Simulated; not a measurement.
Values are calculated unless marked as measured or tabulated.
Species: Po II. Configuration: [Xe] 4f12.5 5d10 6s2 6p4.5 (fractional occupations, a model configuration). Level of theory: scalar-relativistic Kohn-Sham, PBE, spin-unpolarised, spherical densities, point nucleus (a radial shooting solver on a logarithmic mesh with Libxc functionals).

Unscreened Slater integrals over Kohn-Sham orbitals (eV).

\begin{tabular}{lr}
integral & value \\ \hline
F0(6p,6p) & 10.090 \\
F2(6p,6p) & 5.4789 \\
F0(6p,6s) & 11.165 \\
G1(6p,6s) & 6.8926 \\
F0(6p,5d) & 12.457 \\
F2(6p,5d) & 3.8992 \\
G1(6p,5d) & 1.3005 \\
G3(6p,5d) & 1.1636 \\
F0(6p,5p) & 12.743 \\
F2(6p,5p) & 3.1276 \\
G0(6p,5p) & 0.51802 \\
G2(6p,5p) & 0.70617 \\
F0(6s,6s) & 12.838 \\
F0(6s,5d) & 15.229 \\
G2(6s,5d) & 2.8248 \\
F0(6s,5p) & 15.749 \\
G1(6s,5p) & 1.2445 \\
F0(5d,5d) & 22.127 \\
F2(5d,5d) & 11.675 \\
F4(5d,5d) & 7.8754 \\
F0(5d,5p) & 24.249 \\
F2(5d,5p) & 12.500 \\
G1(5d,5p) & 15.425 \\
G3(5d,5p) & 9.6685 \\
F0(5p,5p) & 27.263 \\
F2(5p,5p) & 14.730 \\
\end{tabular}

Derived for the open shells (J is the average intra-shell exchange parameter used in DFT+U). 6p: J = F2/5 = 1.096 eV.

Time and hardware: the run behind this took 0.18 s on one thread (processor not recorded).
